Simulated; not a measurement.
Reactions of H4Si2TeZn, SMILES `[ZnH][SiH]1[SiH2][Te]1`.

Program: an electronic-structure code. Geometries: PBE0-D4/def2-TZVP. ΔE: electronic, gas phase. CCSD(T)/CBS is the MP2 limit (def2-TZVPP, def2-QZVPP) plus CCSD(T) − MP2 in def2-TZVPP, frozen cores. This one scheme is used for every species, atoms too. For atomizations the MP2-based limit and the directly extrapolated one differ by several kJ/mol either way, and by 10 to 25 for some Ge, Se and Sn compounds, so smaller differences from it don't rank the levels. Functionals use def2-TZVPP. No spin–orbit coupling; open shells (•) take unrestricted orbitals. Spin–orbit coupling would lower the free atoms: a little for Si; strongly for Te. Elements past krypton have def2 core potentials. For Te outer-core shells are correlated without core-valence functions, so the limit isn't a true one: a few kJ/mol of doubt a bond, and 10 to 20 or more in all where bonds break to atoms. Scalar relativity is left out up to krypton. One conformer a species, not always the lowest.

```json
{"reaction": "`[ZnH][SiH]1[SiH2][Te]1` + ethanol → `O[CH2][ZnH]` + `C[SiH]1[SiH2][Te]1`", "ωB97X-V (eV)": "0.59", "r2SCAN-D4 (eV)": "0.59", "CCSD/CBS(def2) (eV)": "0.62", "CCSD(T)/CBS(def2) (eV)": "0.61"}
{"reaction": "`[ZnH][SiH]1[SiH2][Te]1` + `CN=C(O)O` → `OC(O)=[N][ZnH]` + `C[SiH]1[SiH2][Te]1`", "ωB97X-V (eV)": "-0.65", "r2SCAN-D4 (eV)": "-0.67", "CCSD/CBS(def2) (eV)": "-0.66", "CCSD(T)/CBS(def2) (eV)": "-0.65"}
{"reaction": "`[ZnH][SiH]1[SiH2][Te]1` + `CCC(C)=O` → `CC[C](=O)[ZnH]` + `C[SiH]1[SiH2][Te]1`", "ωB97X-V (eV)": "0.61", "r2SCAN-D4 (eV)": "0.61", "CCSD/CBS(def2) (eV)": "0.63", "CCSD(T)/CBS(def2) (eV)": "0.61"}
{"reaction": "`[ZnH][SiH]1[SiH2][Te]1` + `CN(C)[SiH3]` → `C[SiH]1[SiH2][Te]1` + `C[N]([SiH3])[ZnH]`", "ωB97X-V (eV)": "-0.56", "r2SCAN-D4 (eV)": "-0.59", "CCSD/CBS(def2) (eV)": "-0.59", "CCSD(T)/CBS(def2) (eV)": "-0.60"}
{"reaction": "`[ZnH][SiH]1[SiH2][Te]1` + `CC[SiH2]O` → `O[SiH2][CH2][ZnH]` + `C[SiH]1[SiH2][Te]1`", "ωB97X-V (eV)": "-0.18", "r2SCAN-D4 (eV)": "-0.20", "CCSD/CBS(def2) (eV)": "-0.17", "CCSD(T)/CBS(def2) (eV)": "-0.18"}
{"reaction": "`[ZnH][SiH]1[SiH2][Te]1` + `CC(C)Cl` → `C[CH](Cl)[ZnH]` + `C[SiH]1[SiH2][Te]1`", "ωB97X-V (eV)": "0.43", "r2SCAN-D4 (eV)": "0.42", "CCSD/CBS(def2) (eV)": "0.45", "CCSD(T)/CBS(def2) (eV)": "0.44"}
{"reaction": "`[ZnH][SiH]1[SiH2][Te]1` → 4 H• + 2 Si• + Te• + Zn (atom)", "ωB97X-V (eV)": "20.45", "r2SCAN-D4 (eV)": "20.40", "CCSD/CBS(def2) (eV)": "19.85", "CCSD(T)/CBS(def2) (eV)": "20.28"}
{"reaction": "`[ZnH][SiH]1[SiH2][Te]1` + CH₄ → `C[SiH]1[SiH2][Te]1` + `[ZnH2]`", "ωB97X-V (eV)": "0.50", "r2SCAN-D4 (eV)": "0.57", "CCSD/CBS(def2) (eV)": "0.57", "CCSD(T)/CBS(def2) (eV)": "0.59"}
```

Largest T1 diagnostic: 0.017, for Zn (atom).

Wall-clock times of runs on species here (3 to 13 atoms): PBE0-D4/def2-TZVPP single point (16 runs), 0.25 to 4.1 s each on 2 to 4 threads, plus one NVIDIA H100 GPU for one of the runs; r2SCAN-D4/def2-TZVPP single point (16 runs), 0.6 to 7 s each on 2 to 4 threads, plus one NVIDIA H100 GPU for one of the runs; wB97X-V/def2-TZVPP single point (16 runs), 0.75 to 11 s each on 2 to 4 threads, plus one NVIDIA H100 GPU for one of the runs; MP2/def2-QZVPP single point (7 runs), 10 to 32 s each on 2 to 4 threads; PBE0-D4/def2-TZVP vibrational analysis (11 runs), 1.7 s to 3.4 min each on 2 to 4 threads; CCSD(T)/def2-TZVPP single point (8 runs), 0.55 s to 6.8 min each on 2 to 4 threads. They ran on various AMD EPYC, Arm Neoverse and Intel Xeon processors (where recorded). Some hosts and some GPUs were shared, and the program was a development build.
